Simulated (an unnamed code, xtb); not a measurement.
**Isomers of C3H7BN2 in order of energy**

4 gas-phase structures of C3H7BN2, from a drawn sample of its isomers (lower ones may exist). Each was relaxed with GFN2-xTB; where two conformers were screened, the lower at r2SCAN-D4/def2-SVP is listed:

A. `CC#CB(N)N`, a singlet
B. `CNB(C)C#N`, a singlet
C. `C=N[BH2-][N+]#CC`, a singlet
D. `C#CB(N)NC`, a singlet

Task: Make a reasoned guess at their ranking by r2SCAN-D4/def2-SVP single-point energy.

Result: Calculated order at r2SCAN-D4/def2-SVP: B (0.0), A (1.1), D (15.2), C (56.9) kcal/mol.

Energies above the lowest of each column, in kcal/mol; the last columns are at B3LYP-D3(BJ)/def2-SVP geometries and were run for some of them only (a dash: not run or not comparable):

```json
{"structure": "B", "GFN2-xTB": "1.1", "HF/STO-3G": "0.0", "r2SCAN-D4/def2-SVP": "0.0", "B3LYP-D3(BJ)/def2-SVP": "0.0", "CCSD(T)/def2-SVP + ΔMP2/def2-TZVPP": "0.0"}
{"structure": "A", "GFN2-xTB": "0.0", "HF/STO-3G": "25.7", "r2SCAN-D4/def2-SVP": "1.1", "B3LYP-D3(BJ)/def2-SVP": "2.8", "CCSD(T)/def2-SVP + ΔMP2/def2-TZVPP": "2.2"}
{"structure": "D", "GFN2-xTB": "8.4", "HF/STO-3G": "35.3", "r2SCAN-D4/def2-SVP": "15.2", "B3LYP-D3(BJ)/def2-SVP": "15.2", "CCSD(T)/def2-SVP + ΔMP2/def2-TZVPP": "14.9"}
{"structure": "C", "GFN2-xTB": "20.4", "HF/STO-3G": "98.4", "r2SCAN-D4/def2-SVP": "56.9", "B3LYP-D3(BJ)/def2-SVP": "–", "CCSD(T)/def2-SVP + ΔMP2/def2-TZVPP": "–"}
```

CCSD(T)/def2-SVP + ΔMP2/def2-TZVPP puts B lowest of those it was run on; GFN2-xTB picks A. Flexible structures stand in one conformer each, not always the lowest. A keeps a small imaginary mode. Frequencies (GFN2-xTB) were run for A, B, D alone. The ΔMP2 step shifts differences by up to 5.6 kcal/mol, which makes them less sure. ΔMP2 is the change of the MP2 energy from the smaller to the larger basis.

Over these structures GFN2-xTB departs from r2SCAN-D4/def2-SVP by 12.8 kcal/mol on average once a common shift is removed. The r2SCAN-D4/def2-SVP energy: about 2.4 s on a shared host (unnamed code).

Hardware used for the timed runs behind this: 2 threads of Intel Xeon at 2.7 GHz. The machines were shared with other jobs. The unnamed code was a development build.
